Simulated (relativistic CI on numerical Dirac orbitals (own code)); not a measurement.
## Inner-shell lines of Ba35+

Computed by Dirac-Coulomb-Breit CI, orbitals from a KLI potential per configuration, a model potential for QED, valence Slater integrals scaled by 0.85 (own radial code, finite nucleus).

Configurations in the expansion (outside the closed core 2s2 2p6 3s2 3p6): 1s2 3d3, 1s 3d3 4p. Levels of other configurations are missing.

The table holds the strongest lines. The upper levels have an inner-shell vacancy. Auger decay, open to those above the ionisation limit, is not computed, and radiative decays to configurations outside the model are missing too. Absolute energies can be off by a few tenths of a per cent, and at this charge the scaling can make term splittings too narrow, so close lines can change order. LS names give the leading component, which can be well under half, for lower levels too. Brackets number the levels in order of energy.

```csv
λ (Å),Upper,Lower,A (s⁻¹),gA (s⁻¹)
0.327307,1s 3d3 4p 2H°_11/2 [32],1s2 3d3 2G_9/2 [5],2.06e+14,2.47e+15
0.327304,1s 3d3 4p 4G°_9/2 [28],1s2 3d3 4F_7/2 [4],1.90e+14,1.90e+15
0.327287,1s 3d3 4p 2I°_13/2 [67],1s2 3d3 2H_11/2 [12],1.96e+14,2.74e+15
0.327284,1s 3d3 4p 2G°_9/2 [88],1s2 3d3 2F_7/2 [15],1.91e+14,1.91e+15
0.327283,1s 3d3 4p 4G°_11/2 [58],1s2 3d3 4F_9/2 [9],2.03e+14,2.44e+15
0.327261,1s 3d3 4p 4H°_11/2 [122],1s2 3d3 2G_9/2 [16],2.02e+14,2.42e+15
0.327008,1s 3d3 4p 4G°_5/2 [48],1s2 3d3 4F_3/2 [1],3.45e+14,2.07e+15
0.327001,1s 3d3 4p 4G°_7/2 [81],1s2 3d3 4F_5/2 [2],4.22e+14,3.37e+15
0.327,1s 3d3 4p 4G°_9/2 [105],1s2 3d3 4F_7/2 [4],4.16e+14,4.16e+15
0.326997,1s 3d3 4p 2H°_11/2 [111],1s2 3d3 2G_9/2 [5],4.69e+14,5.62e+15
0.326996,1s 3d3 4p 4D°_7/2 [134],1s2 3d3 4P_5/2 [7],4.79e+14,3.83e+15
0.326994,1s 3d3 4p 4F°_5/2 [85],1s2 3d3 4F_5/2 [2],3.87e+14,2.32e+15
0.326992,1s 3d3 4p 2H°_11/2 [171],1s2 3d3 2H_11/2 [12],4.35e+14,5.21e+15
0.326992,1s 3d3 4p 2G°_7/2 [110],1s2 3d3 4F_7/2 [4],3.32e+14,2.66e+15
0.326992,1s 3d3 4p 2H°_9/2 [114],1s2 3d3 2G_9/2 [5],3.04e+14,3.04e+15
0.326991,1s 3d3 4p 2D°_5/2 [135],1s2 3d3 4P_5/2 [7],3.80e+14,2.28e+15
0.326989,1s 3d3 4p 4G°_11/2 [150],1s2 3d3 4F_9/2 [9],4.68e+14,5.62e+15
0.326987,1s 3d3 4p 2H°_9/2 [142],1s2 3d3 2G_7/2 [8],4.13e+14,4.13e+15
0.326986,1s 3d3 4p 2F°_7/2 [116],1s2 3d3 2G_9/2 [5],3.55e+14,2.84e+15
0.326986,1s 3d3 4p 4F°_7/2 [143],1s2 3d3 2G_7/2 [8],3.94e+14,3.15e+15
0.326985,1s 3d3 4p 2F°_7/2 [192],1s2 3d3 2F_5/2 [14],3.21e+14,2.57e+15
0.326984,1s 3d3 4p 4F°_9/2 [152],1s2 3d3 4F_9/2 [9],4.17e+14,4.17e+15
0.326984,1s 3d3 4p 2F°_7/2 [185],1s2 3d3 2D_5/2 [13],3.12e+14,2.50e+15
0.32698,1s 3d3 4p 2G°_9/2 [198],1s2 3d3 2F_7/2 [15],4.48e+14,4.48e+15
0.32698,1s 3d3 4p 2I°_13/2 [178],1s2 3d3 2H_11/2 [12],4.44e+14,6.21e+15
0.326975,1s 3d3 4p 2H°_11/2 [210],1s2 3d3 2G_9/2 [16],4.66e+14,5.59e+15
0.326975,1s 3d3 4p 2G°_9/2 [180],1s2 3d3 2H_11/2 [12],3.36e+14,3.36e+15
0.326974,1s 3d3 4p 2G°_7/2 [200],1s2 3d3 2F_7/2 [15],3.15e+14,2.52e+15
0.326974,1s 3d3 4p 2F°_5/2 [222],1s2 3d3 2D_3/2 [18],3.83e+14,2.30e+15
0.326973,1s 3d3 4p 4D°_7/2 [156],1s2 3d3 4F_9/2 [9],3.24e+14,2.59e+15
0.32697,1s 3d3 4p 2G°_9/2 [211],1s2 3d3 2G_9/2 [16],4.41e+14,4.41e+15
0.326969,1s 3d3 4p 2F°_7/2 [229],1s2 3d3 2D_5/2 [19],4.81e+14,3.85e+15
0.326965,1s 3d3 4p 2D°_5/2 [202],1s2 3d3 2F_7/2 [15],3.63e+14,2.18e+15
0.326961,1s 3d3 4p 2F°_5/2 [230],1s2 3d3 2D_5/2 [19],3.72e+14,2.23e+15
0.326958,1s 3d3 4p 2F°_7/2 [216],1s2 3d3 2G_9/2 [16],4.53e+14,3.63e+15
```

Cost: the calculation behind this took 0.25 s on one thread (processor not recorded).
